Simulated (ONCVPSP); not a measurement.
## Building the ONCV potential for Sb (PBEsol, scalar-relativistic).

Input for ONCVPSP 4.0.1:

```
# ATOM AND REFERENCE CONFIGURATION
# atsym  z   nc   nv     iexc    psfile
  Sb 51.00    6    5  -116133      upf
#
#   n    l    f
    1    0    2.00
    2    0    2.00
    2    1    6.00
    3    0    2.00
    3    1    6.00
    3    2   10.00
    4    0    2.00
    4    1    6.00
    4    2   10.00
    5    0    2.00
    5    1    3.00
#
# PSEUDOPOTENTIAL AND OPTIMIZATION
# lmax
    2
#
#   l,   rc,      ep,       ncon, nbas, qcut
    0    1.55    0.00    4    8   10.30
    1    1.40    0.00    4    7    7.70
    2    1.60    0.00    4    8    8.20
#
# LOCAL POTENTIAL
# lloc, lpopt,  rc(5),   dvloc0
    4    5    1.15    0.00
#
# VANDERBILT-KLEINMAN-BYLANDER PROJECTORs
# l, nproj, debl
    0    2    0.30
    1    2    3.30
    2    2    0.80
#
# MODEL CORE CHARGE
# icmod, fcfact, rcfact
    3    3.50    1.15
#
# LOG DERIVATIVE ANALYSIS
# epsh1, epsh2, depsh
   -7.00    5.00    0.04
#
# OUTPUT GRID
# rlmax, drl
    6.00    0.01
#
# TEST CONFIGURATIONS
# ncnf
    4
# nvcnf
#   n    l    f
    5
    4    0    2.00
    4    1    6.00
    4    2   10.00
    5    0    2.00
    5    1    2.00
#
    5
    4    0    2.00
    4    1    6.00
    4    2   10.00
    5    0    2.00
    5    1    1.00
#
    5
    4    0    2.00
    4    1    6.00
    4    2   10.00
    5    0    2.00
    5    1    0.00
#
    5
    4    0    1.00
    4    1    6.00
    4    2   10.00
    5    0    2.00
    5    1    3.00
#
```

Command:

```bash
oncvpsp.x < Sb.dat > Sb.out
```

Output (shortened: citation, most of the input echo, consistency checks and plot data are left out):

```
ONCVPSP  (Optimized Norm-Conservinng Vanderbilt PSeudopotential)
scalar-relativistic version 4.0.1

#   n    l    f        energy (Ha)
    1    0    2.00    -1.1131426E+03
    2    0    2.00    -1.6939684E+02
    2    1    6.00    -1.5210016E+02
    3    0    2.00    -3.3201395E+01
    3    1    6.00    -2.7564070E+01
    3    2   10.00    -1.8956078E+01
    4    0    2.00    -5.4616443E+00
    4    1    6.00    -3.7348052E+00
    4    2   10.00    -1.2292648E+00
    5    0    2.00    -4.7319649E-01
    5    1    3.00    -1.7802957E-01

Reference configufation results
  iterations    25
  all-electron total energy (Ha)   -6.47862820D+03

Begin loop to  construct optimized pseudo wave functions
and semi-local pseudopoentials for all angular momenta

Calculating optimized projector #   1

 for l=   0

    Fraction of norm inside rc  0.989908
    Optimizing pswf for qcut=  10.30 a_B^-1,  ecut=  53.02 Ha
    Residual kinetic energy error=  1.87D-08 Ha

    Energy error per electron        Cutoff
         Ha          eV             Ha
         0.01000     0.27211       20.86
         0.00100     0.02721       29.37
         0.00010     0.00272       35.78
         0.00001     0.00027       40.86

Calculating optimized projector #   2

 for l=   0

    Fraction of norm inside rc  0.179632
    Optimizing pswf for qcut=  10.30 a_B^-1,  ecut=  53.02 Ha
    Residual kinetic energy error=  3.94D-08 Ha

    Energy error per electron        Cutoff
         Ha          eV             Ha
         0.01000     0.27211       19.82
         0.00100     0.02721       30.13
         0.00010     0.00272       37.44
         0.00001     0.00027       42.96

Calculating optimized projector #   1

 for l=   1

    Fraction of norm inside rc  0.950559
    Optimizing pswf for qcut=   7.71 a_B^-1,  ecut=  29.71 Ha
    Residual kinetic energy error=  5.56D-05 Ha

    Energy error per electron        Cutoff
         Ha          eV             Ha
         0.01000     0.27211       20.32
         0.00100     0.02721       24.97
         0.00010     0.00272       29.03
         0.00001     0.00027       44.34

Calculating optimized projector #   2

 for l=   1

    Fraction of norm inside rc  0.048131
    Optimizing pswf for qcut=   7.71 a_B^-1,  ecut=  29.71 Ha
    Residual kinetic energy error=  1.45D-05 Ha

    Energy error per electron        Cutoff
         Ha          eV             Ha
         0.01000     0.27211       15.79
         0.00100     0.02721       21.15
         0.00010     0.00272       25.41
         0.00001     0.00027       38.88

WARNING wellstate: negative energy specified for n= 5 l=  2
WARNING scattering state with energy  0.25000000
WARNING will be used for the first projector

   Wellstate for l =  2  n =  5
     eigenvalue =   0.2500
     asymptotic potential =   0.7500
     half-point radius =  5.4617

Calculating optimized projector #   1

 for l=   2

    Fraction of norm inside rc  0.903518
    Optimizing pswf for qcut=   8.19 a_B^-1,  ecut=  33.57 Ha
    Residual kinetic energy error=  2.19D-04 Ha

    Energy error per electron        Cutoff
         Ha          eV             Ha
         0.01000     0.27211       25.92
         0.00100     0.02721       30.57
         0.00010     0.00272       44.99
         0.00001     0.00027       93.81

Calculating optimized projector #   2

 for l=   2

    Fraction of norm inside rc  0.037097
    Optimizing pswf for qcut=   8.19 a_B^-1,  ecut=  33.57 Ha
    Residual kinetic energy error=  5.25D-05 Ha

    Energy error per electron        Cutoff
         Ha          eV             Ha
         0.01000     0.27211       20.93
         0.00100     0.02721       27.36
         0.00010     0.00272       32.31
         0.00001     0.00027       47.45

Construct Vanderbilt / Kleinmman-Bylander projectors

B matrix Hermiticity error, ll=   0
   1   2    1.0302E-03

  Orthonormal projector coefficients  1.2124E+01  2.0859E+00

B matrix Hermiticity error, ll=   1
   1   2    4.9792E-04

  Orthonormal projector coefficients  5.7745E+00  7.3941E-01

B matrix Hermiticity error, ll=   2
   1   2    1.4360E-04

  Orthonormal projector coefficients -2.3257E+00 -1.5872E+00

Model core correction analysis
  based on d2Exc/dn_idn_j

d2excae - all-electron derivatives

   -3.490709D-02   -3.202940D-02   -2.470538D-02   -2.768050D-03
   -1.479308D-03
   -3.202951D-02   -3.038619D-02   -2.477574D-02   -3.263311D-03
   -1.583704D-03
   -2.470557D-02   -2.477583D-02   -2.334492D-02   -6.594008D-03
   -3.111662D-03
   -2.768047D-03   -3.263246D-03   -6.593655D-03   -2.479676D-02
   -1.985566D-02
   -1.479330D-03   -1.583709D-03   -3.111588D-03   -1.985528D-02
   -2.175530D-02

d2excps - pseudofunction derivatives with no core correction

   -4.958412D-02   -3.780245D-02   -2.442420D-02   -4.561191D-03
   -2.080794D-03
   -3.780350D-02   -3.494365D-02   -2.628435D-02   -3.943809D-03
   -1.978159D-03
   -2.442430D-02   -2.628445D-02   -2.559886D-02   -6.531548D-03
   -3.145684D-03
   -4.562189D-03   -3.943777D-03   -6.531197D-03   -2.497503D-02
   -1.990784D-02
   -2.080935D-03   -1.978181D-03   -3.145610D-03   -1.990746D-02
   -2.178183D-02

rms 2nd derivative error    3.583777E-03

rmatch, rhocmatch    0.5276   44.8665

Teter function model core charge with specified parameters

d2excps - pseudofunction derivatives with core correction

   -3.758749D-02   -3.332880D-02   -2.332475D-02   -3.264851D-03
   -1.724929D-03
   -3.332887D-02   -3.237230D-02   -2.551671D-02   -3.473939D-03
   -1.780976D-03
   -2.332484D-02   -2.551677D-02   -2.535622D-02   -6.417028D-03
   -3.086756D-03
   -3.264860D-03   -3.473884D-03   -6.416675D-03   -2.483491D-02
   -1.987053D-02
   -1.724956D-03   -1.780988D-03   -3.086681D-03   -1.987015D-02
   -2.176679D-02

rms 2nd derivative error    9.860755E-04

Pseudoatom total energy -238.690919

Diagnostic tests using Vanderbilt-Kleinman-Bylander pseudopotentials
  1 or more projectors used as specified by nproj input data

   l    rcore       rmatch      e in        delta e   norm test  slope test

   0   1.5579633   1.6052665  -5.4616443   0.0000081   1.0003126   1.0002712
   0   1.5579633   1.6052665  -0.4731965   0.0000029   1.0000456   1.0000289

   1   1.4073158   1.4500449  -3.7348052   0.0000115   1.0002263   1.0002250
   1   1.4073158   1.4500449  -0.1780296   0.0000117   1.0000774   1.0000571

   2   1.6052665   1.6540058  -1.2292648  -0.0000075   1.0001870   1.0002003
   2   1.6052665   1.6540058   0.2500000   0.0000088   1.0003168   1.0003168

 Testing for bound ghosts
   n   l    E NL Schr. Eq   E Basis Diag.   E Cutoff

   1   0       -5.461636       -5.461636    109.60
   2   0       -0.473194       -0.457756    109.60

   2   1       -3.734794       -3.734793    113.41
   3   1       -0.178018       -0.077434    113.41

   3   2       -1.229272       -1.229245    134.25

 Testing for highly-localized positive-energy ghosts
       l    <radius>/rc     E Basis Diag.   E Cutoff

Test configuration 0

   n   l     f        eae           eps        diff
   1   0  2.0000-1113.14261742
   2   0  2.0000 -169.39683979
   2   1  6.0000 -152.10016207
   3   0  2.0000  -33.20139538
   3   1  6.0000  -27.56407027
   3   2 10.0000  -18.95607847
   4   0  2.0000   -5.46164435   -5.46163626    8.09D-06
   4   1  6.0000   -3.73480523   -3.73479377    1.15D-05
   4   2 10.0000   -1.22926478   -1.22927227   -7.49D-06
   5   0  2.0000   -0.47319649   -0.47319363    2.86D-06
   5   1  3.0000   -0.17802957   -0.17801783    1.17D-05

    Total energies and differences
      AE_ref= -6.47862820D+03  AE_tst= -6.47862820D+03  dif=  0.00D+00
      PS_ref= -2.38690919D+02  PS_tst= -2.38690919D+02  dif= -1.11D-12
      PSP excitation error=  1.11D-12

Test configuration 1

   n   l     f        eae           eps        diff
   1   0  2.0000-1113.45979477
   2   0  2.0000 -169.71247864
   2   1  6.0000 -152.41598657
   3   0  2.0000  -33.51649058
   3   1  6.0000  -27.87918025
   3   2 10.0000  -19.27116163
   4   0  2.0000   -5.77575994   -5.77607729   -3.17D-04
   4   1  6.0000   -4.04882075   -4.04898790   -1.67D-04
   4   2 10.0000   -1.54230101   -1.54232253   -2.15D-05
   5   0  2.0000   -0.76106179   -0.76106613   -4.33D-06
   5   1  2.0000   -0.44211936   -0.44210622    1.31D-05

    Total energies and differences
      AE_ref= -6.47862820D+03  AE_tst= -6.47832155D+03  dif=  3.07D-01
      PS_ref= -2.38690919D+02  PS_tst= -2.38384204D+02  dif=  3.07D-01
      PSP excitation error= -6.21D-05

Test configuration 2

   n   l     f        eae           eps        diff
   1   0  2.0000-1113.83132742
   2   0  2.0000 -170.08090908
   2   1  6.0000 -152.78477244
   3   0  2.0000  -33.88378005
   3   1  6.0000  -28.24649626
   3   2 10.0000  -19.63843696
   4   0  2.0000   -6.14078855   -6.14188051   -1.09D-03
   4   1  6.0000   -4.41355695   -4.41412740   -5.70D-04
   4   2 10.0000   -1.90490443   -1.90494515   -4.07D-05
   5   0  2.0000   -1.08434701   -1.08439423   -4.72D-05
   5   1  1.0000   -0.73967346   -0.73967664   -3.17D-06

    Total energies and differences
      AE_ref= -6.47862820D+03  AE_tst= -6.47773311D+03  dif=  8.95D-01
      PS_ref= -2.38690919D+02  PS_tst= -2.37795628D+02  dif=  8.95D-01
      PSP excitation error= -2.02D-04

Test configuration 3

   n   l     f        eae           eps        diff
   1   0  2.0000-1114.24755599
   2   0  2.0000 -170.49223930
   2   1  6.0000 -153.19665073
   3   0  2.0000  -34.29327097
   3   1  6.0000  -28.65602685
   3   2 10.0000  -20.04791359
   4   0  2.0000   -6.54650935   -6.54891900   -2.41D-03
   4   1  6.0000   -4.81873360   -4.81998390   -1.25D-03
   4   2 10.0000   -2.30655735   -2.30663846   -8.11D-05
   5   0  2.0000   -1.43249165   -1.43264579   -1.54D-04

    Total energies and differences
      AE_ref= -6.47862820D+03  AE_tst= -6.47683476D+03  dif=  1.79D+00
      PS_ref= -2.38690919D+02  PS_tst= -2.36897012D+02  dif=  1.79D+00
      PSP excitation error= -4.59D-04

Test configuration 4

   n   l     f        eae           eps        diff
   1   0  2.0000-1113.95392771
   2   0  2.0000 -170.16368672
   2   1  6.0000 -152.86970605
   3   0  2.0000  -33.95361953
   3   1  6.0000  -28.31625418
   3   2 10.0000  -19.70828311
   4   0  1.0000   -6.11372523   -6.15298235   -3.93D-02
   4   1  6.0000   -4.36931213   -4.38861197   -1.93D-02
   4   2 10.0000   -1.81873032   -1.81424916    4.48D-03
   5   0  2.0000   -0.84814313   -0.85015817   -2.02D-03
   5   1  3.0000   -0.49932254   -0.49988849   -5.66D-04

    Total energies and differences
      AE_ref= -6.47862820D+03  AE_tst= -6.47284974D+03  dif=  5.78D+00
      PS_ref= -2.38690919D+02  PS_tst= -2.32890765D+02  dif=  5.80D+00
      PSP excitation error= -2.17D-02
```

The run took about 3.5 s on one core of a shared server CPU.
